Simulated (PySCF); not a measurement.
**Po (polonium, neutral) across methods**

[Xe] 4f14 5d10 6s2 6p3 7s1, high-spin 5S determinant (an excited configuration). All numbers are calculated (PySCF 2.14, a scalar-relativistic core potential, in aug-cc-pVQZ-PP with ECP60MDF). The B2PLYP total includes its PT2 part (frozen core); its orbital energies are those of the SCF part.

```
method  E (hartree)  mean ε 6s β (eV)  mean ε 6p α (eV)  mean ε 7s α (eV)  Σ⟨r²⟩ (bohr²)   ⟨S²⟩
  PBE0    -237.6267           -19.849           -10.250            -2.444          94.10  6.002
   UHF   -236.57980           -21.602           -13.210            -3.314          96.68  6.004
  PW91    -237.7322           -18.887            -9.071            -2.085          93.42  6.001
   PBE    -237.6441           -18.818            -9.028            -2.051          93.69  6.001
  TPSS    -237.5413           -18.731            -9.142            -1.976          94.40  6.001
   LDA    -237.3129           -19.311            -9.118            -2.207          93.09  6.001
  BLYP    -237.5843           -18.905            -8.717            -1.878          94.03  6.001
B2PLYP    -237.2952           -20.699           -11.187            -2.670          95.14  6.002
r2SCAN    -237.7277           -18.919            -9.599            -2.075          94.74  6.003
```

Energies and moments cover only the electrons outside the core potential. Spin-orbit coupling, which splits the p, d and f shells strongly at this Z, is absent. Spin-orbit coupling is strong in this species (close to jj coupling), so the high-spin LS determinant is a model state, not a physical level. The outer electron is Rydberg-like, and this basis confines it to a smaller radius and binds it less than a complete one would.
